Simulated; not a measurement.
A set of 12 reactions (ligand exchange), with CCSD(T)/CBS values in kJ/mol:

| reaction | ΔE |
| --- | --- |
| `F/C=N/[SiH](F)Cl` + `BCS` → `BCS[SiH](F)Cl` + `N=CF` | -28.2 |
| `C[N](C)[In]([F])[N](C)C` + `CNC` → `C[N](C)[In]([N](C)C)[N](C)C` + H–F | 64.8 |
| `[SiH3]O[SiH2]CCl` + CH₃SH → `CS[SiH2]O[SiH3]` + `CCl` | -70.4 |
| `CB[NH][GaH2]` + `NBO` → `OB[NH][GaH2]` + `CBN` | 2.0 |
| `CC#[C][GeH2][Cl]` + `O[SiH2]F` → `F[SiH2][O][GeH2][Cl]` + `C#CC` | -27.1 |
| `C[CH](F)[GeH3]` + `[SiH3][SiH2]S` → `[SiH3][SiH2][S][GeH3]` + `CCF` | -83.4 |
| `CNC[SiH3]` + `N[SiH](N)O` → `N[SiH](O)N[SiH3]` + `CNC` | -65.4 |
| `F[SiH2][NH][GeH3]` + `OCO` → `OC[O][GeH3]` + `N[SiH2]F` | -1.4 |
| `[OH][Ge]([SiH3])([Cl])[Cl]` + `NC(N)O` → `NC(O)N[SiH3]` + `[OH][GeH]([Cl])[Cl]` | -20.4 |
| `O=C=[N][Ti]([F])([F])[F]` + H₂S → `[F][Ti]([F])([F])[SH]` + `N=C=O` | 34.0 |
| `CC(C)(C)C[Si](Cl)(Cl)Cl` + H₂S → `S[Si](Cl)(Cl)Cl` + `CC(C)(C)C` | -52.6 |
| `[SiH3]O[SiH2]CCl` + `[OH][GeH]([F])[SH]` → `[OH][GeH]([F])[S][SiH3]` + `O[SiH2]CCl` | 41.0 |

Isolated molecules relaxed with PBE0-D4/def2-TZVP; ΔE leaves out vibrations. CCSD(T)/CBS adds triple-zeta CCSD(T) − MP2 to the extrapolated MP2 energy (def2 sets, frozen cores). This one scheme is used for every species. DFT in def2-TZVPP. B3LYP here is the variant with VWN-RPA as its local correlation; programs differ in this. Elements past krypton have def2 core potentials. For Ga, Ge, In, Ti outer-core shells are correlated without core-valence functions, which leaves a few kJ/mol of doubt a bond. Scalar relativity is left out up to krypton. Each species was taken in one conformer, which may not be the lowest. Close contacts that the SMILES don't draw, and that count in the energies: S···B 2.11 Å in `BCS[SiH](F)Cl`; Ga···O 2.21 Å in `OB[NH][GaH2]`.

Q: Give the mean, mean absolute and largest difference (level minus CCSD(T)/CBS, kJ/mol) for: r2SCAN-D4, PBE0-D4, B3LYP-D4, B2PLYP, PBE, PBE0, HF/def2-TZVPP, MP2/def2-TZVPP, SCS-MP2/def2-TZVPP, HF/def2-QZVPP, MP2/def2-QZVPP, SCS-MP2/def2-QZVPP, HF/CBS(def2), MP2/CBS(def2). (An estimate is asked.)

A: the program gave:
```csv
level,mean,mean absolute,largest
r2SCAN-D4,-0.9,4.5,17.4
PBE0-D4,-0.8,5.1,-10.5
B3LYP-D4,1.9,4.1,12.8
B2PLYP,1.8,4.9,19.8
PBE,0.7,9.7,23.9
PBE0,0.5,6.4,20.7
HF/def2-TZVPP,7.0,18.1,60.6
MP2/def2-TZVPP,-2.2,3.3,-8.5
SCS-MP2/def2-TZVPP,0.2,3.6,-9.0
HF/def2-QZVPP,7.1,19.1,61.8
MP2/def2-QZVPP,-2.5,3.1,-6.8
SCS-MP2/def2-QZVPP,-0.1,3.5,-8.1
HF/CBS(def2),7.1,19.2,62.0
MP2/CBS(def2),-2.8,3.6,-7.6
```

The largest T1 diagnostic in the set is 0.025, for `[F][Ti]([F])([F])[SH]` (customary mark 0.02).

CCSD(T)/CBS is a level of theory with its own doubt, and the functionals carry their triple-zeta basis error, so these figures describe this set and don't rank the functionals.

Wall-clock times of runs on species here (2 to 28 atoms): PBE0-D4/def2-TZVPP single point (45 runs), 0.15 to 17 s each on 2 to 4 threads, plus one NVIDIA H100 GPU for 4 of the runs; B3LYP-D4/def2-TZVPP single point (45 runs), 0.25 to 22 s each on 2 to 4 threads, plus one NVIDIA H100 GPU for 4 of the runs; PBE0-D4/def2-TZVP relaxation (45 runs), 0.6 s to 3.6 min each on 2 to 4 threads, plus one NVIDIA H100 GPU for 4 of the runs; PBE0-D4/def2-TZVP vibrational analysis (37 runs), 1.2 s to 4.2 min each on 2 to 4 threads. They ran on various AMD EPYC, Arm Neoverse and Intel Xeon processors (where recorded). Some hosts and some GPUs were shared with other jobs. The program was a development build.
